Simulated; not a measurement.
The protactinium ion Pa89+, configuration [He] (the NIST ground configuration).

Method: scalar-relativistic Kohn-Sham, BLYP, spin-polarised, spherical densities, point nucleus; computed with a radial shooting solver on a logarithmic mesh with Libxc functionals.

Energy parts (hartree):
total: -9407.9539
kinetic: 12565.0935
electron-nucleus: -22041.4442
Hartree: 139.1925
exchange-correlation: -70.7957

Orbitals (lengths in bohr, moments of r in powers of bohr; <r^-3> diverges for s and p1/2):
orbital  occ.  eigenvalue (hartree)  <r^-3>       <r^4>      <r>
1s          2             -4643.671       -   2.016e-07  0.01379
2s          0             -1193.735       -  0.00002568  0.05694
2p          0             -1070.234   49610  0.00002185  0.05228

The highest occupied level is 1s at -126361 eV. For comparison, the ionisation energy in NIST's Atomic Spectra Database is 126305 eV (theoretical). In exact Kohn-Sham theory the highest level is minus the ionisation energy, but local and semilocal functionals leave it too shallow, through self-interaction and a potential that decays too fast; potentials with the right tail come closer. The density falls to 0.001 e/bohr^3 at r = 0.10 bohr. Summed over all electrons, <r^2> = 0.0005332 bohr^2, which gives a Langevin (diamagnetic) susceptibility term of -0.000422 x 10^-6 cm^3/mol.

Beside tabulated values, note that scalar-relativistic runs lack spin-orbit coupling.

Time and hardware: the calculation behind this needed 0.07 s of wall time on one thread (processor not recorded).
